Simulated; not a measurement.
Electron density at the nucleus (e/bohr^3) across the periodic table, ions of charge +4 in their NIST ground configurations, period by period with the f blocks last; some elements are not shown. Calculated with a radial shooting solver on a logarithmic mesh with Libxc functionals: Dirac Kohn-Sham, LDA (Slater exchange, Perdew-Wang correlation), spin-unpolarised, spherical densities, finite nucleus; open shells fill j = l - 1/2 first; Fermi nuclear charge, rms radius of each element as measured or else 0.836 A^(1/3) + 0.57 fm.

C 123  N 208  O 327  F 471  Ne 654
Mg 1.16e+03  Al 1.49e+03  Si 1.88e+03  P 2.37e+03  S 2.93e+03  Cl 3.58e+03  Ar 4.32e+03
K 5.16e+03  Ca 6.13e+03  Sc 7.22e+03  Ti 8.44e+03  V 9.83e+03  Cr 1.14e+04  Mn 1.31e+04  Fe 1.5e+04  Co 1.71e+04  Ni 1.95e+04  Cu 2.21e+04  Zn 2.49e+04  Ga 2.81e+04  Ge 3.15e+04  As 3.54e+04  Se 3.96e+04  Br 4.42e+04  Kr 4.92e+04
Rb 5.47e+04  Sr 6.07e+04  Zr 7.44e+04  Nb 8.21e+04  Mo 9.05e+04  Tc 9.97e+04  Ru 1.1e+05  Rh 1.2e+05  Pd 1.32e+05  Ag 1.45e+05  Cd 1.59e+05  In 1.74e+05  Sn 1.9e+05  Sb 2.08e+05  Te 2.27e+05  I 2.48e+05  Xe 2.71e+05
Cs 2.95e+05  Ba 3.21e+05  Lu 1.11e+06  Hf 1.2e+06  Ta 1.31e+06  W 1.42e+06  Re 1.54e+06  Os 1.67e+06  Ir 1.81e+06  Pt 1.97e+06  Au 2.13e+06  Hg 2.31e+06  Tl 2.51e+06  Pb 2.72e+06  Bi 2.96e+06  Po 3.2e+06  At 3.49e+06  Rn 3.74e+06
Fr 4.07e+06  Ra 4.42e+06  Lr 1.57e+07  Rf 1.71e+07  Db 1.87e+07  Sg 2.04e+07  Bh 2.23e+07  Hs 2.45e+07
La 3.5e+05  Ce 3.81e+05  Pr 4.15e+05  Nd 4.52e+05  Pm 4.91e+05  Sm 5.31e+05  Eu 5.77e+05  Gd 6.26e+05  Tb 6.84e+05  Dy 7.37e+05  Ho 8.02e+05  Er 8.69e+05  Tm 9.46e+05  Yb 1.02e+06
Ac 4.83e+06  Th 5.19e+06  Pa 5.7e+06  U 6.11e+06  Np 6.73e+06  Pu 7.21e+06  Am 7.85e+06  Cm 8.63e+06  Bk 9.41e+06  Cf 1.02e+07  Es 1.12e+07  Fm 1.21e+07  Md 1.32e+07  No 1.44e+07

Cost: 101 timed runs behind this took 0.03 to 4.9 s of wall time each (median 0.18 s), on one thread (processor not recorded).
